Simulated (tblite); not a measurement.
Compound: C2H12OSSi4.
SMILES with atom numbers: `[CH3:1][C:2](=[O:3])[SiH2:4][Si@H:5]([SiH3:6])[S:7][SiH3:8]` (hydrogens: H9, H10, H11 on C1; H12, H13 on Si4; H14 on Si5; H15, H16, H17 on Si6; H18, H19, H20 on Si8)

Computed geometry: GFN2-xTB, gas phase.

Q: What internal coordinates does the optimisation give?

A: 
```tsv
bond	length (Å)
C1–C2	1.498
C2=O3	1.217
C2–Si4	1.926
Si4–Si5	2.321
Si5–Si6	2.333
Si5–S7	2.195
S7–Si8	2.127
C1–H9, C1–H10, C1–H11	1.088
Si4–H12	1.470
Si4–H13	1.473
Si5–H14	1.472
Si6–H15, Si6–H16	1.460
Si6–H17	1.474
Si8–H18, Si8–H20	1.455
Si8–H19	1.461
```

Bonds in one row agree within 0.01 Å and their mean is given. A selection of angles:
```tsv
angle	degrees
C1–C2–O3	121.8
C1–C2–Si4	119.7
O3–C2–Si4	118.4
C2–Si4–Si5	96.6
Si4–Si5–Si6	113.7
Si4–Si5–S7	109.6
Si6–Si5–S7	113.8
Si5–S7–Si8	105.0
```

Dihedral angles: C1–C2–Si4–Si5 -162° (antiperiplanar); C2–Si4–Si5–Si6 -37° (synclinal); Si4–Si5–S7–Si8 74° (synclinal).

Si5 (SiH silicon) has angles from 96.3° to 114.5°. The 2 S–Si bonds span 2.127 Å (S7–Si8, drawn single) to 2.195 Å (Si5–S7, drawn single), a spread of 0.068 Å. Si4 (SiH2 silicon) has angles from 96.6° to 125.4°. Of the pairs four or more bonds apart, O3···Si6 is among the closest relative to their van der Waals radii: 2.86 Å, 79 % of the sum of Bondi's values. Si8 (SiH3 silicon) is distorted tetrahedral (angles from 104.1° to 113.0°). Si6 (SiH3 silicon) is tetrahedral (angles from 106.0° to 111.6°). S7 (sulfur bonded to 2 Si) is bent (angle 105.0°).

Point group: C1 (no symmetry element, even within 0.4 Å). Its GFN2-xTB frequencies are all real (lowest 24 cm⁻¹). The numbers are those of one conformer.

Time: 5.7 s of wall time. Hardware: Arm Neoverse N1, one thread (shared host). This is the geometry optimisation.
